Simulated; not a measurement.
# Nudged elastic band run: ClF3H5O2SiTa

The input (input.yaml):

```yaml
crystal:
  periodic: [false, false, false]
  atoms:
    - { symbol: Ta, position_ang: [0.227965, -0.121649, -0.145273] }
    - { symbol: O, position_ang: [1.702082, -0.754599, 0.866962] }
    - { symbol: H, position_ang: [2.004093, -0.653878, 1.7574] }
    - { symbol: F, position_ang: [-0.029305, 1.207452, 1.180384] }
    - { symbol: F, position_ang: [0.714709, -1.235361, -1.584435] }
    - { symbol: Cl, position_ang: [-1.116856, 1.210484, -1.623107] }
    - { symbol: F, position_ang: [-1.101598, -1.238252, 0.497213] }
    - { symbol: O, position_ang: [1.836271, 1.220693, -0.958089] }
    - { symbol: Si, position_ang: [1.938101, 2.503883, -2.115902] }
    - { symbol: H, position_ang: [1.513453, 1.995547, -3.423556] }
    - { symbol: H, position_ang: [1.133422, 3.629238, -1.631643] }
    - { symbol: H, position_ang: [3.377786, 2.832879, -2.114539] }
    - { symbol: H, position_ang: [2.667377, 0.925063, -0.601715] }
basis:
  gaussian: { orbitals: def2-SVP }
hamiltonian:
  xc: hf
neb:
  order_check: false
  images: 9
  f_tol: 0.03
  max_iterations: 33
  final_atoms:
    - { symbol: Ta, position_ang: [0.05796694, 0.33457868, -0.34042311] }
    - { symbol: O, position_ang: [2.0807412, -0.36498872, 0.49666387] }
    - { symbol: H, position_ang: [2.33833456, -1.25799756, 0.29769669] }
    - { symbol: F, position_ang: [0.31342719, 1.43007583, 1.17741358] }
    - { symbol: F, position_ang: [0.54359355, -1.08865227, -1.48337869] }
    - { symbol: Cl, position_ang: [-2.06102292, 0.91120508, -1.06994173] }
    - { symbol: F, position_ang: [-0.54273167, -1.00231269, 0.87374972] }
    - { symbol: O, position_ang: [1.02295529, 1.55318909, -1.40804251] }
    - { symbol: Si, position_ang: [2.0024587, 2.57623235, -2.27630091] }
    - { symbol: H, position_ang: [2.73083888, 1.79715826, -3.29828321] }
    - { symbol: H, position_ang: [1.16648483, 3.60559753, -2.92414928] }
    - { symbol: H, position_ang: [2.96808317, 3.21298855, -1.35659454] }
    - { symbol: H, position_ang: [2.24637026, -0.18557414, 1.41529012] }
  initial_path:
    images:
      - { positions_ang: [[0.227965, -0.121649, -0.145273], [1.702082, -0.754599, 0.866962], [2.004093, -0.653878, 1.7574], [-0.029305, 1.207452, 1.180384], [0.714709, -1.235361, -1.584435], [-1.116856, 1.210484, -1.623107], [-1.101598, -1.238252, 0.497213], [1.836271, 1.220693, -0.958089], [1.938101, 2.503883, -2.115902], [1.513453, 1.995547, -3.423556], [1.133422, 3.629238, -1.631643], [3.377786, 2.832879, -2.114539], [2.667377, 0.925063, -0.601715]] }
      - { positions_ang: [[0.17891596, -0.10478159, -0.13104215], [1.82585894, -0.56555427, 0.74121066], [2.12070885, -0.57021184, 1.62877194], [-0.08098552, 0.99160528, 1.31023894], [0.62239663, -1.02885726, -1.66312725], [-1.1763813, 1.36140255, -1.38782414], [-1.04721404, -1.34811881, 0.39030348], [1.60528826, 1.35455316, -0.998528], [1.97371794, 2.41213351, -2.09676738], [1.73470074, 1.74052473, -3.21309124], [1.28143118, 3.46566554, -1.95313778], [3.32306659, 2.81403275, -1.9314139], [2.50599578, 0.99910623, -0.59189317]] }
      - { positions_ang: [[0.12986691, -0.08791417, -0.11681131], [1.94963587, -0.37650953, 0.61545932], [2.23732469, -0.48654567, 1.50014388], [-0.13266604, 0.77575857, 1.44009389], [0.53008426, -0.82235351, -1.7418195], [-1.23590659, 1.51232111, -1.15254127], [-0.99283008, -1.45798561, 0.28339395], [1.37430552, 1.48841332, -1.03896699], [2.00933487, 2.32038402, -2.07763277], [1.95594848, 1.48550246, -3.00262648], [1.42944036, 3.30209307, -2.27463257], [3.26834718, 2.79518651, -1.7482888], [2.34461456, 1.07314946, -0.58207135]] }
      - { positions_ang: [[0.08081787, -0.07104676, -0.10258046], [2.07341281, -0.1874648, 0.48970798], [2.35394054, -0.40287951, 1.37151582], [-0.18434655, 0.55991185, 1.56994883], [0.43777189, -0.61584977, -1.82051176], [-1.29543189, 1.66323966, -0.91725841], [-0.93844612, -1.56785242, 0.17648443], [1.14332278, 1.62227347, -1.07940599], [2.04495181, 2.22863453, -2.05849815], [2.17719621, 1.23048018, -2.79216172], [1.57744954, 3.13852061, -2.59612735], [3.21362778, 2.77634026, -1.5651637], [2.18323334, 1.14719269, -0.57224952]] }
      - { positions_ang: [[0.03176882, -0.05417935, -0.08834961], [2.19718975, 0.00157993, 0.36395664], [2.47055638, -0.31921334, 1.24288776], [-0.23602707, 0.34406514, 1.69980378], [0.34545952, -0.40934603, -1.89920401], [-1.35495719, 1.81415821, -0.68197555], [-0.88406216, -1.67771922, 0.06957491], [0.91234004, 1.75613363, -1.11984499], [2.08056874, 2.13688504, -2.03936353], [2.39844395, 0.97545791, -2.58169696], [1.72545871, 2.97494815, -2.91762213], [3.15890837, 2.75749401, -1.3820386], [2.02185213, 1.22123592, -0.5624277]] }
      - { positions_ang: [[-0.01728022, -0.03731193, -0.07411877], [2.32096668, 0.19062467, 0.2382053], [2.58717223, -0.23554718, 1.11425969], [-0.28770759, 0.12821842, 1.82965872], [0.25314715, -0.20284228, -1.97789626], [-1.41448249, 1.96507677, -0.44669269], [-0.8296782, -1.78758603, -0.03733461], [0.6813573, 1.88999379, -1.16028398], [2.11618568, 2.04513555, -2.02022892], [2.61969169, 0.72043564, -2.3712322], [1.87346789, 2.81137568, -3.23911691], [3.10418896, 2.73864777, -1.1989135], [1.86047091, 1.29527914, -0.55260587]] }
      - { positions_ang: [[-0.00223079, 0.03706619, -0.12737964], [2.27292159, 0.07950199, 0.28989701], [2.5374047, -0.44003726, 0.95094709], [-0.16748063, 0.3885899, 1.6992097], [0.31123643, -0.38000428, -1.87899275], [-1.54379057, 1.75430243, -0.57134249], [-0.77228889, -1.63053136, 0.14488225], [0.7496769, 1.82263285, -1.20983569], [2.09344029, 2.15135491, -2.07144332], [2.64192113, 0.93578016, -2.5566424], [1.73207128, 2.97022005, -3.17612339], [3.0769678, 2.83351592, -1.23044971], [1.93765078, 0.99910849, -0.15902667]] }
      - { positions_ang: [[0.01281865, 0.11144431, -0.1806405], [2.22487649, -0.03162069, 0.34158873], [2.48763716, -0.64452733, 0.78763449], [-0.04725368, 0.64896139, 1.56876067], [0.36932571, -0.55716628, -1.78008923], [-1.67309866, 1.54352809, -0.6959923], [-0.71489959, -1.47347669, 0.32709912], [0.8179965, 1.75527191, -1.25938739], [2.07069489, 2.25757427, -2.12265772], [2.66415056, 1.15112469, -2.74205261], [1.59067467, 3.12906442, -3.11312986], [3.04974664, 2.92838408, -1.26198592], [2.01483065, 0.70293783, 0.23455253]] }
      - { positions_ang: [[0.02786808, 0.18582244, -0.23390137], [2.1768314, -0.14274336, 0.39328044], [2.43786963, -0.84901741, 0.62432189], [0.07297328, 0.90933287, 1.43831164], [0.42741499, -0.73432828, -1.68118572], [-1.80240674, 1.33275375, -0.82064211], [-0.65751028, -1.31642203, 0.50931599], [0.88631609, 1.68791097, -1.3089391], [2.04794949, 2.36379363, -2.17387211], [2.68638, 1.36646921, -2.92746281], [1.44927805, 3.28790879, -3.05013633], [3.02252549, 3.02325224, -1.29352213], [2.09201052, 0.40676717, 0.62813172]] }
      - { positions_ang: [[0.04291751, 0.26020056, -0.28716224], [2.1287863, -0.25386604, 0.44497215], [2.3881021, -1.05350748, 0.46100929], [0.19320024, 1.16970435, 1.30786261], [0.48550427, -0.91149028, -1.5822822], [-1.93171483, 1.12197942, -0.94529192], [-0.60012098, -1.15936736, 0.69153285], [0.95463569, 1.62055003, -1.35849081], [2.0252041, 2.47001299, -2.22508651], [2.70860944, 1.58181373, -3.11287301], [1.30788144, 3.44675316, -2.9871428], [2.99530433, 3.11812039, -1.32505834], [2.16919039, 0.11059652, 1.02171092]] }
      - { positions_ang: [[0.05796694, 0.33457868, -0.34042311], [2.0807412, -0.36498872, 0.49666387], [2.33833456, -1.25799756, 0.29769669], [0.31342719, 1.43007583, 1.17741358], [0.54359355, -1.08865227, -1.48337869], [-2.06102292, 0.91120508, -1.06994173], [-0.54273167, -1.00231269, 0.87374972], [1.02295529, 1.55318909, -1.40804251], [2.0024587, 2.57623235, -2.27630091], [2.73083888, 1.79715826, -3.29828321], [1.16648483, 3.60559753, -2.92414928], [2.96808317, 3.21298855, -1.35659454], [2.24637026, -0.18557414, 1.41529012]] }
```

Command:

```bash
$ dft run input.yaml --threads 4 --pin off --max-ram 5120MiB --backend cpu --events-out ev --progress --plain --runs-dir out
```

Output, in part (warnings, iteration lines):

```
NEB end point (image 0): max|allowed force component| = 2.487e-2 eV/Å (the criterion of neb.relax_end_points is 1.000e-2)
NEB end point (image 10): max|allowed force component| = 1.260e-2 eV/Å (the criterion of neb.relax_end_points is 1.000e-2)
NEB iter   1: max|band force component| = 7.139e1 eV/Å  barrier→ = 12.0956 eV  barrier← = 12.5721 eV  Δτ_max = 0.2000 Å  (442 SCF iters)
NEB iter   2: max|band force component| = 1.460e1 eV/Å  barrier→ = 3.8701 eV  barrier← = 4.3466 eV  Δτ_max = 0.2000 Å  (370 SCF iters)
NEB iter   3: max|band force component| = 8.754e0 eV/Å  barrier→ = 2.6381 eV  barrier← = 3.1146 eV  Δτ_max = 0.1988 Å  (374 SCF iters)
NEB iter   4: max|band force component| = 2.503e0 eV/Å  barrier→ = 1.8919 eV  barrier← = 2.3685 eV  Δτ_max = 0.2000 Å  (362 SCF iters)
NEB iter   5: max|band force component| = 3.518e0 eV/Å  barrier→ = 1.5329 eV  barrier← = 2.0094 eV  Δτ_max = 0.1014 Å  (353 SCF iters)
NEB iter   6: max|band force component| = 2.053e0 eV/Å  barrier→ = 1.3815 eV  barrier← = 1.8581 eV  Δτ_max = 0.1009 Å  (350 SCF iters)
NEB iter   7: max|band force component| = 1.199e0 eV/Å  barrier→ = 1.2173 eV  barrier← = 1.6939 eV  Δτ_max = 0.1002 Å  (347 SCF iters)
NEB iter   8: max|band force component| = 9.399e-1 eV/Å  barrier→ = 1.0267 eV  barrier← = 1.5033 eV  Δτ_max = 0.1008 Å  (350 SCF iters)
NEB iter   9: max|band force component| = 5.901e-1 eV/Å  barrier→ = 0.8735 eV  barrier← = 1.3501 eV  CI = image 5  Δτ_max = 0.2000 Å  (348 SCF iters)
NEB iter  10: max|band force component| = 9.453e-1 eV/Å  barrier→ = 0.8151 eV  barrier← = 1.2917 eV  CI = image 5  Δτ_max = 0.1007 Å  (356 SCF iters)
NEB iter  11: max|band force component| = 9.326e-1 eV/Å  barrier→ = 0.7991 eV  barrier← = 1.2757 eV  CI = image 5  Δτ_max = 0.2000 Å  (355 SCF iters)
NEB iter  12: max|band force component| = 1.361e0 eV/Å  barrier→ = 0.8334 eV  barrier← = 1.3099 eV  CI = image 5  Δτ_max = 0.1999 Å  (355 SCF iters)
NEB iter  13: max|band force component| = 1.681e0 eV/Å  barrier→ = 0.9638 eV  barrier← = 1.4404 eV  CI = image 5  Δτ_max = 0.2000 Å  (347 SCF iters)
NEB iter  14: max|band force component| = 1.085e0 eV/Å  barrier→ = 1.0100 eV  barrier← = 1.4865 eV  CI = image 5  Δτ_max = 0.1972 Å  (349 SCF iters)
NEB iter  15: max|band force component| = 4.826e-1 eV/Å  barrier→ = 0.9387 eV  barrier← = 1.4153 eV  CI = image 5  Δτ_max = 0.2000 Å  (350 SCF iters)
NEB iter  16: max|band force component| = 5.569e-1 eV/Å  barrier→ = 0.8806 eV  barrier← = 1.3572 eV  CI = image 5  Δτ_max = 0.1004 Å  (348 SCF iters)
NEB iter  17: max|band force component| = 2.417e-1 eV/Å  barrier→ = 0.8857 eV  barrier← = 1.3622 eV  CI = image 5  Δτ_max = 0.2000 Å  (350 SCF iters)
NEB iter  18: max|band force component| = 3.480e-1 eV/Å  barrier→ = 0.8782 eV  barrier← = 1.3547 eV  CI = image 5  Δτ_max = 0.1002 Å  (356 SCF iters)
NEB iter  19: max|band force component| = 3.444e-1 eV/Å  barrier→ = 0.8712 eV  barrier← = 1.3477 eV  CI = image 5  Δτ_max = 0.0995 Å  (355 SCF iters)
NEB iter  20: max|band force component| = 1.846e-1 eV/Å  barrier→ = 0.8652 eV  barrier← = 1.3418 eV  CI = image 5  Δτ_max = 0.0998 Å  (356 SCF iters)
NEB iter  21: max|band force component| = 1.390e-1 eV/Å  barrier→ = 0.8609 eV  barrier← = 1.3375 eV  CI = image 5  Δτ_max = 0.0997 Å  (356 SCF iters)
NEB iter  22: max|band force component| = 1.392e-1 eV/Å  barrier→ = 0.8583 eV  barrier← = 1.3348 eV  CI = image 5  Δτ_max = 0.0999 Å  (356 SCF iters)
NEB iter  23: max|band force component| = 1.382e-1 eV/Å  barrier→ = 0.8572 eV  barrier← = 1.3338 eV  CI = image 5  Δτ_max = 0.1004 Å  (356 SCF iters)
NEB iter  24: max|band force component| = 1.981e-1 eV/Å  barrier→ = 0.8567 eV  barrier← = 1.3333 eV  CI = image 5  Δτ_max = 0.0501 Å  (356 SCF iters)
NEB iter  25: max|band force component| = 1.340e-1 eV/Å  barrier→ = 0.8565 eV  barrier← = 1.3330 eV  CI = image 5  Δτ_max = 0.0501 Å  (362 SCF iters)
NEB iter  26: max|band force component| = 9.828e-2 eV/Å  barrier→ = 0.8563 eV  barrier← = 1.3329 eV  CI = image 5  Δτ_max = 0.0500 Å  (361 SCF iters)
NEB iter  27: max|band force component| = 8.842e-2 eV/Å  barrier→ = 0.8563 eV  barrier← = 1.3328 eV  CI = image 5  Δτ_max = 0.0501 Å  (359 SCF iters)
NEB iter  28: max|band force component| = 9.097e-2 eV/Å  barrier→ = 0.8562 eV  barrier← = 1.3328 eV  CI = image 5  Δτ_max = 0.0250 Å  (359 SCF iters)
NEB iter  29: max|band force component| = 7.340e-2 eV/Å  barrier→ = 0.8562 eV  barrier← = 1.3327 eV  CI = image 5  Δτ_max = 0.0250 Å  (360 SCF iters)
NEB iter  30: max|band force component| = 7.607e-2 eV/Å  barrier→ = 0.8561 eV  barrier← = 1.3327 eV  CI = image 5  Δτ_max = 0.0500 Å  (361 SCF iters)
NEB iter  31: max|band force component| = 7.505e-2 eV/Å  barrier→ = 0.8561 eV  barrier← = 1.3327 eV  CI = image 5  Δτ_max = 0.0501 Å  (356 SCF iters)
NEB iter  32: max|band force component| = 1.225e-1 eV/Å  barrier→ = 0.8561 eV  barrier← = 1.3326 eV  CI = image 5  Δτ_max = 0.0250 Å  (359 SCF iters)
NEB iter  33: max|band force component| = 1.016e-1 eV/Å  barrier→ = 0.8561 eV  barrier← = 1.3326 eV  CI = image 5  Δτ_max = 0.0250 Å  (364 SCF iters)
Error: NEB band did not converge after 33 iterations: max|band force component| = 1.02e-1 eV/Å (threshold 3.0e-2); raise `neb.max_iterations` in a new run, which can start from the last band evaluated (`neb.initial_path`, with `crystal.atoms` and `neb.final_atoms` set to its first and last images), …
```

It did not converge within its limit. The band didn't meet its force threshold, so its energies are provisional: the largest band force was still 0.10 eV/Å, and over the last iterations the top stayed at 0.86 eV. Neighbouring images lie up to 1.8 Å apart, so the band is torn or far too coarse. Inner images lie below an end point, which means an intermediate or an end that isn't the lowest structure nearby. The orbitals stay closed-shell, which can raise the energy where a bond breaks towards radicals; this wasn't checked here.

Final band (atoms are numbered from 1 in the order of the input):

| image | path coordinate (Å) | energy (eV) | O8–H13 (Å) | O2–H13 (Å) |
| --- | --- | --- | --- | --- |
| 0 | 0.00 | 0.00 | 0.95 | 2.43 |
| 1 | 1.74 | 0.03 | 0.95 | 2.75 |
| 2 | 3.50 | -0.01 | 0.95 | 3.13 |
| 3 | 5.26 | -0.02 | 0.95 | 3.19 |
| 4 | 7.02 | 0.04 | 0.95 | 2.46 |
| 5 | 8.77 | 0.86 | 1.18 | 1.22 |
| 6 | 9.68 | -0.27 | 2.17 | 0.95 |
| 7 | 10.59 | -0.42 | 2.83 | 0.95 |
| 8 | 11.51 | -0.44 | 3.21 | 0.95 |
| 9 | 12.42 | -0.47 | 3.58 | 0.95 |
| 10 | 13.33 | -0.48 | 3.53 | 0.95 |

Time of the run: 23 min on 4 threads of Intel(R) Xeon(R) Platinum 8259CL CPU @ 2.50GHz (Skylake/Cascade Lake), with other jobs on the host, peak memory 0.56 GiB.
